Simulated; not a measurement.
`C[SiH](N)BF` and `C[SiH](N)[SeH]` differ in one atom or group.

PBE0-D4/def2-TZVP geometries, multiplicity 1. Each molecule was computed in one conformer, which needn't be the lowest.

Scalar relativity is left out up to krypton.

| property | `C[SiH](N)BF` |
| --- | --- |
| HOMO energy (PBE/def2-TZVPP) / eV | -5.78 |
| HOMO–LUMO gap (PBE0/def2-TZVPP) / eV | 5.70 |
| LUMO energy (PBE/def2-TZVPP) / eV | -2.44 |
| LUMO energy (PBE0/def2-TZVPP) / eV | -1.46 |
| HOMO energy (PBE0/def2-TZVPP) / eV | -7.16 |
| LUMO energy (B3LYP/def2-TZVPP) / eV | -1.68 |

(1) What does the change do to each property? (An estimate is asked.)

Answers

(1) Computed: 
| property | `C[SiH](N)[SeH]` | shift |
| --- | --- | --- |
| HOMO energy (PBE/def2-TZVPP) / eV | -5.61 | 0.17 |
| HOMO–LUMO gap (PBE0/def2-TZVPP) / eV | 7.04 | 1.34 |
| LUMO energy (PBE/def2-TZVPP) / eV | -0.59 | 1.85 |
| LUMO energy (PBE0/def2-TZVPP) / eV | 0.28 | 1.74 |
| HOMO energy (PBE0/def2-TZVPP) / eV | -6.76 | 0.40 |
| LUMO energy (B3LYP/def2-TZVPP) / eV | 0.01 | 1.69 |

With PBE0 the HOMO rises by 0.40 eV and the LUMO rises by 1.74 eV, so the gap widens by about 1.34 eV. PBE moves the HOMO by 0.17 eV and ωB97M-V by 0.54 eV.

B3LYP here is the variant with VWN-RPA as its local correlation; programs differ in this.

Spin–orbit coupling is left out; it splits and shifts lone-pair levels of the heavy atoms by tenths of an eV.

Positive LUMOs are unbound, so they and the gaps depend on the basis.

Wall times of runs on species here (11 to 12 atoms): PBE0-D4/def2-TZVPP single point (2 runs), 2.9 to 3.1 s each; wB97M-V/def2-TZVPP single point (2 runs), 11 to 12 s each; PBE0-D4/def2-TZVP relaxation (2 runs), 32 to 64 s each. They ran on 4 threads of Arm Neoverse V1 or Arm Neoverse V2. The hosts were shared, and the program was a development build.
